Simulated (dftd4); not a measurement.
B2F3, charge +1, singlet, geometry from GFN2-xTB (a state made from the parent by changing its charge); D4 for wb97x in dftd4.

The dftd4 input:
```
$ dftd4 mol.xyz --func wb97x --charge 1 --json dftd4.json --noedisp --grad

# file mol.xyz
5

F      2.31494773    -0.25956150     0.00875052
B      1.11718203    -0.12526306     0.00422296
B     -0.65556670     0.07350485    -0.00247805
F     -1.16256958     1.24631215     0.11347385
F     -1.40883111    -0.95799609    -0.12319377
```

### Question
Predict the main parts of the log of this dftd4 run.

### Answer

```
                    ____  _____ _____     ____  _  _
      -------------|  _ \|  ___|_   _|---|  _ \| || |------------
     |             | | | | |_    | | ___ | | | | || |_           |
     |             | |_| |  _|   | ||___|| |_| |__   _|          |
     |             |____/|_|     |_|     |____/   |_|            |
     |             ===================================           |
     |            E. Caldeweyher, S. Ehlert & S. Grimme          |
     |          Mulliken Center for Theoretical Chemistry        |
     |                    University of Bonn                     |
      -----------------------------------------------------------

Rational (Becke-Johnson) damping: wb97x-D4-ATM
---------------------
  s6         1.0000
  s8         0.5093
  s9         1.0000
  a1         0.0662
  a2         5.4487
 alp        16.0000
--------------------

Dispersion energy:      -4.8547463385362E-03 Eh

Gradient norm:           7.5228817633847E-04 Eh/a0
--------------------------------------------------
     #    Z           dE/dx      dE/dy      dE/dz
--------------------------------------------------
     1    9 F     2.383E-04 -2.672E-05  9.008E-07
     2    5 B    -3.712E-04  4.162E-05 -1.403E-06
     3    5 B     5.094E-04 -5.711E-05  1.925E-06
     4    9 F    -1.738E-04  1.507E-04  1.320E-05
     5    9 F    -2.027E-04 -1.085E-04 -1.463E-05
--------------------------------------------------

Virial:
--------------------------------------------------
      component           x          y          z
--------------------------------------------------
          x       5.493E-04 -5.133E-07  8.527E-06
          y      -5.133E-07  5.467E-04  5.774E-05
          z       8.527E-06  5.774E-05  6.232E-06
--------------------------------------------------

[Info] Dispersion results written to 'dftd4.txt'
[Info] JSON dump of results written to 'dftd4.json'
```
